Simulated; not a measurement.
Program: an electronic-structure code.

The input (input.yaml):

```yaml
crystal:
  periodic: [false, false, false]
  atoms:
    - { symbol: Si, position_ang: [-0.508671, -0.432012, 0.228291] }
    - { symbol: H, position_ang: [-1.178692, -1.13495, 1.343565] }
    - { symbol: O, position_ang: [1.052789, -0.050336, 0.611131] }
    - { symbol: H, position_ang: [1.706063, -0.734572, 0.617387] }
    - { symbol: H, position_ang: [-1.175792, 0.847627, -0.046228] }
    - { symbol: O, position_ang: [-0.468292, -1.424577, -1.080558] }
    - { symbol: H, position_ang: [-1.12944, -2.081325, -1.228005] }
    - { symbol: Cl, position_ang: [2.398354, 2.953779, 1.063006] }
    - { symbol: H, position_ang: [1.86528, 1.805365, 0.871012] }
basis:
  gaussian: { orbitals: def2-SVP }
hamiltonian:
  xc: hf
neb:
  order_check: false
  images: 0
  f_tol: 0.05
  max_iterations: 8
  final_atoms:
    - { symbol: Si, position_ang: [0.32258129, 0.30065674, -0.82971575] }
    - { symbol: H, position_ang: [0.29649543, -0.87515929, 2.84410439] }
    - { symbol: O, position_ang: [1.76144354, -0.34302435, -0.43778503] }
    - { symbol: H, position_ang: [1.90814681, -0.71607932, 0.4178764] }
    - { symbol: H, position_ang: [0.33769009, 0.59355007, -2.25764327] }
    - { symbol: O, position_ang: [-0.87087658, -0.72127828, -0.3833655] }
    - { symbol: H, position_ang: [-1.71711155, -0.4075313, -0.10729761] }
    - { symbol: Cl, position_ang: [0.00596836, 2.08731464, 0.17963939] }
    - { symbol: H, position_ang: [0.51726162, -0.16944989, 2.95378798] }
  initial_path:
    images:
      - { positions_ang: [[-0.508671, -0.432012, 0.228291], [-1.178692, -1.13495, 1.343565], [1.052789, -0.050336, 0.611131], [1.706063, -0.734572, 0.617387], [-1.175792, 0.847627, -0.046228], [-0.468292, -1.424577, -1.080558], [-1.12944, -2.081325, -1.228005], [2.398354, 2.953779, 1.063006], [1.86528, 1.805365, 0.871012]] }
      - { positions_ang: [[-0.38820434, -0.3445815, 0.16794408], [-1.03271097, -0.90011453, 1.40545661], [1.19650892, -0.05263835, 0.46261442], [1.77889317, -0.79298696, 0.46573763], [-1.01441695, 0.92028606, -0.18744541], [-0.48409596, -1.40905806, -1.03136744], [-1.14966294, -2.02135197, -1.02861046], [2.14968307, 2.74192215, 1.05560347], [1.50560499, 1.60752217, 1.0696681]] }
      - { positions_ang: [[-0.26773768, -0.25715101, 0.10759717], [-0.88672993, -0.66527905, 1.46734822], [1.34022885, -0.0549407, 0.31409785], [1.85172334, -0.85140192, 0.31408827], [-0.85304191, 0.99294512, -0.32866283], [-0.49989992, -1.39353913, -0.98217689], [-1.16988587, -1.96137894, -0.82921592], [1.90101214, 2.53006529, 1.04820093], [1.14592999, 1.40967933, 1.2683242]] }
      - { positions_ang: [[-0.14727103, -0.16972051, 0.04725025], [-0.7407489, -0.43044358, 1.52923983], [1.48394877, -0.05724304, 0.16558127], [1.92455351, -0.90981688, 0.1624389], [-0.69166686, 1.06560418, -0.46988024], [-0.51570388, -1.37802019, -0.93298633], [-1.19010881, -1.9014059, -0.62982139], [1.65234122, 2.31820844, 1.0407984], [0.78625498, 1.2118365, 1.4669803]] }
      - { positions_ang: [[-0.02680437, -0.08229002, -0.01309666], [-0.59476787, -0.1956081, 1.59113144], [1.62766869, -0.05954539, 0.01706469], [1.99738367, -0.96823184, 0.01078953], [-0.53029182, 1.13826324, -0.61109765], [-0.53150783, -1.36250126, -0.88379577], [-1.21033174, -1.84143287, -0.43042685], [1.40367029, 2.10635158, 1.03339587], [0.42657998, 1.01399367, 1.6656364]] }
      - { positions_ang: [[0.09366229, 0.00514048, -0.07344358], [-0.44878684, 0.03922737, 1.65302305], [1.77138861, -0.06184774, -0.13145188], [2.07021384, -1.0266468, -0.14085984], [-0.36891677, 1.2109223, -0.75231507], [-0.54731179, -1.34698232, -0.83460522], [-1.23055468, -1.78145984, -0.23103231], [1.15499936, 1.89449473, 1.02599334], [0.06690497, 0.81615083, 1.8642925]] }
      - { positions_ang: [[0.13944609, 0.06424373, -0.22469801], [-0.29973038, -0.14364996, 1.89123932], [1.7693996, -0.11808306, -0.19271851], [2.03780044, -0.96453331, -0.02911259], [-0.2275954, 1.08744785, -1.05338071], [-0.61202475, -1.22184151, -0.74435727], [-1.32786605, -1.50667413, -0.20628537], [0.92519316, 1.93305871, 0.85672255], [0.1569763, 0.61903069, 2.0821916]] }
      - { positions_ang: [[0.18522989, 0.12334698, -0.37595245], [-0.15067393, -0.3265273, 2.12945559], [1.76741058, -0.17431838, -0.25398514], [2.00538703, -0.90241981, 0.08263466], [-0.08627403, 0.96397341, -1.35444635], [-0.67673771, -1.09670071, -0.65410933], [-1.42517743, -1.23188843, -0.18153843], [0.69538696, 1.97162269, 0.68745176], [0.24704763, 0.42191054, 2.30009069]] }
      - { positions_ang: [[0.23101369, 0.18245023, -0.52720688], [-0.00161748, -0.50940463, 2.36767186], [1.76542157, -0.23055371, -0.31525177], [1.97297362, -0.84030632, 0.19438191], [0.05504734, 0.84049896, -1.65551199], [-0.74145066, -0.9715599, -0.56386139], [-1.5224888, -0.95710272, -0.15679149], [0.46558076, 2.01018667, 0.51818097], [0.33711896, 0.2247904, 2.51798979]] }
      - { positions_ang: [[0.27679749, 0.24155348, -0.67846132], [0.14743898, -0.69228196, 2.60588813], [1.76343255, -0.28678903, -0.3765184], [1.94056022, -0.77819282, 0.30612915], [0.19636871, 0.71702452, -1.95657763], [-0.80616362, -0.84641909, -0.47361344], [-1.61980018, -0.68231701, -0.13204455], [0.23577456, 2.04875066, 0.34891018], [0.42719029, 0.02767025, 2.73588888]] }
      - { positions_ang: [[0.32258129, 0.30065674, -0.82971575], [0.29649543, -0.87515929, 2.84410439], [1.76144354, -0.34302435, -0.43778503], [1.90814681, -0.71607932, 0.4178764], [0.33769009, 0.59355007, -2.25764327], [-0.87087658, -0.72127828, -0.3833655], [-1.71711155, -0.4075313, -0.10729761], [0.00596836, 2.08731464, 0.17963939], [0.51726162, -0.16944989, 2.95378798]] }
```

Launched with:

```bash
$ dft run input.yaml --threads 1 --pin off --max-ram 2048MiB --backend cpu --events-out ev --progress --plain --runs-dir out
```

Problem. Does this input run?

Solution. The program refused the input.

```
Error: 2 input errors — fix all and re-run
  1. invalid value for `neb.images`: must be ≥ 1; got 0
  2. invalid value for `neb.initial_path`: its number of entries is 11 where neb.images is 0 — a listed band holds both endpoints and every movable image in path order, neb.images + 2 = 2 entries, and is never re-spaced: set neb.images to 9, or list 2 entries
```

Run time: the run behind this (9 atoms in its input) lasted 0.02 s of wall time on one thread of Arm Neoverse V2. The host was shared, and the program was a development build.
